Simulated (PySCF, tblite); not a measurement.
Isomers of C5H9NO2, one GFN2-xTB conformer each. Single-point energies are computed at PBE0/pcSseg-1 (PySCF, gas phase, no added dispersion term), electronic only.

```
              SMILES  GFN2-xTB relative energy (kcal/mol)
   C=NC[C@@H](C=O)OC                                 45.1
      C=C(OCC)C(N)=O                                 14.9
CC(=O)[C@H](C)C(N)=O                                  0.0
```

Conformers: `[CH2:1]=[N:2][CH2:3][C@@H:4]([CH:5]=[O:6])[O:7][CH3:8]` with C1–N2–C3–C4 -117°, N2–C3–C4–C5 158°, C3–C4–C5–O6 -43°, C3–C4–O7–C8 73°; `[CH2:1]=[C:2]([O:3][CH2:4][CH3:5])[C:6]([NH2:7])=[O:8]` with C1–C2–O3–C4 0°, C2–O3–C4–C5 180°, C1–C2–C6–N7 180°, C2–C6–N7–H 0° and 180°; `[CH3:1][C:2](=[O:3])[C@H:4]([CH3:5])[C:6]([NH2:7])=[O:8]` with C1–C2–C4–C5 22°, C2–C4–C6–N7 -68°, C4–C6–N7–H 173° and 16°.

**Question.** What does PBE0/pcSseg-1 give for the same structures?

**Answer.** 
| SMILES | PBE0/pcSseg-1 E (Eh) | PBE0/pcSseg-1 (kcal/mol) | GFN2-xTB (kcal/mol) | point group |
| --- | --- | --- | --- | --- |
| CC(=O)[C@H](C)C(N)=O | -400.67781 | 0.0 | 0.0 | C1 |
| C=C(OCC)C(N)=O | -400.64617 | 19.9 | 14.9 | Cs |
| C=NC[C@@H](C=O)OC | -400.58220 | 60.0 | 45.1 | C1 |

Both levels put the same isomer lowest; measured from each level's own lowest isomer, the values differ by up to 14.9 kcal/mol (C=NC[C@@H](C=O)OC: 45.1 against 60.0). As drawn, the lowest has an N–H bond and a C(=O)–N unit, which the highest lacks; the highest has a C=N bond, which the lowest lacks.

**Question.** Which frontier levels, dipoles and rotational constants go with these structures?

**Answer.** 
```
              SMILES  HOMO (eV, PBE0/pcSseg-1)  LUMO (eV)  dipole (D)      A, B, C (MHz)
CC(=O)[C@H](C)C(N)=O                     -7.42      -0.97        1.43   2652, 1876, 1370
      C=C(OCC)C(N)=O                     -7.01      -0.54        4.46  4197, 1230, 962.8
   C=NC[C@@H](C=O)OC                     -7.25      -0.98        2.11   2283, 1710, 1039
```

**Question.** What happens when harmonic zero-point energies from GFN2-xTB frequencies are added?

**Answer.** 
```json
{"SMILES": "CC(=O)[C@H](C)C(N)=O", "ZPE (kcal/mol)": "85.8", "electronic (kcal/mol)": "0.0", "with ZPE (kcal/mol)": "0.0"}
{"SMILES": "C=C(OCC)C(N)=O", "ZPE (kcal/mol)": "85.3", "electronic (kcal/mol)": "19.9", "with ZPE (kcal/mol)": "19.4"}
{"SMILES": "C=NC[C@@H](C=O)OC", "ZPE (kcal/mol)": "83.9", "electronic (kcal/mol)": "60.0", "with ZPE (kcal/mol)": "58.1"}
```

The zero-point energies span 1.9 kcal/mol. The order is unchanged.

Wall time of the runs with 17 atoms in the input, where recorded: PBE0/pcSseg-1 NMR shielding in PySCF (3 runs), 25 to 47 s each. They ran on one thread of Arm Neoverse V2 (where recorded). Some hosts were shared, so the times are rough.
